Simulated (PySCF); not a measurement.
Compound: C₅H₁₃O₂P.
Structure used (PBE0-D3(BJ)/def2-SVP), in Å, numbered top down from 1:
```
atom  x, y, z in Å
C1    -2.118    0.786    1.195
C2    -1.365    0.872   -0.125
P3    -0.810   -0.769   -0.691
C4    -0.080   -0.497   -2.328
O5    -1.857   -1.840   -0.620
C6     0.641   -1.149    0.371
O7     1.568   -0.109    0.293
C8     2.721   -0.323    1.053
H9    -2.569    1.755    1.458
H10   -1.452    0.497    2.023
H11   -2.917    0.033    1.130
H12   -2.019    1.265   -0.922
H13   -0.482    1.529   -0.063
H14   -0.840   -0.078   -3.002
H15    0.243   -1.469   -2.729
H16    0.781    0.183   -2.257
H17    1.059   -2.118    0.028
H18    0.267   -1.309    1.403
H19    3.380    0.546    0.917
H20    3.263   -1.233    0.728
H21    2.489   -0.429    2.130
```

A calculation gives these core lines: C 1s: 290.52 (area 1), 290.62 (area 1), 290.68 (area 1), 291.95 (area 1), 292.48 (area 1) eV; O 1s: 535.74 (area 1), 538.83 (area 1) eV; P 1s: 2151.42 eV; P 2p3/2: 137.49 eV.

The calculation used delta-SCF UKS SCAN, pcX-2 on the ionised atom, pcseg-1 elsewhere, spin-free X2C in PySCF. Geometry: PBE0-D3(BJ)/def2-SVP, one conformer, isolated molecule.

Q: Order the oxygen atoms by O 1s binding energy.

A: 535.74 eV: O5 (phosphoryl oxygen); 538.83 eV: O7 (ether oxygen). Lowest listed O 1s: O5, bonded to P (double bond). Highest, 3.09 eV above it: O7, bonded to 2 C. Summing the Pauling electronegativity differences to the bonded atoms, each weighted by its formal bond order, gives -2.50 for the lowest site and -1.78 for the highest.

Bonded neighbours of each site: C1: C and 3 H; C2: C, 2 H and P; P3: O (double bond) and 3 C; C4: 3 H and P; O5: P (double bond); C6: O, 2 H and P; O7: 2 C; C8: O and 3 H.

Q: Which photon wavelength matches the O 1s of O5 threshold?

A: λ = hc/E = 12398.42 eV Å / 535.74 eV = 23.143 Å.

The 2p values aren't plain energy differences: one relaxed spin-free 2p hole is combined with a matrix within the shell (ground-state 2p orbital-energy differences and spin–orbit coupling). 2p3/2, the mean of its two sublevels, lies a third of the splitting below the shell's mean and 2p1/2 two thirds above it; the statistical areas are 2:1. 2p1/2 minus 2p3/2 (ligand field included): P 0.89 eV.

Time and hardware: the PySCF run behind this (21 atoms in its input) took 3 min on one thread of Arm Neoverse V1, with a peak memory of 0.59 GiB. The host was shared with other jobs, which can slow a run.
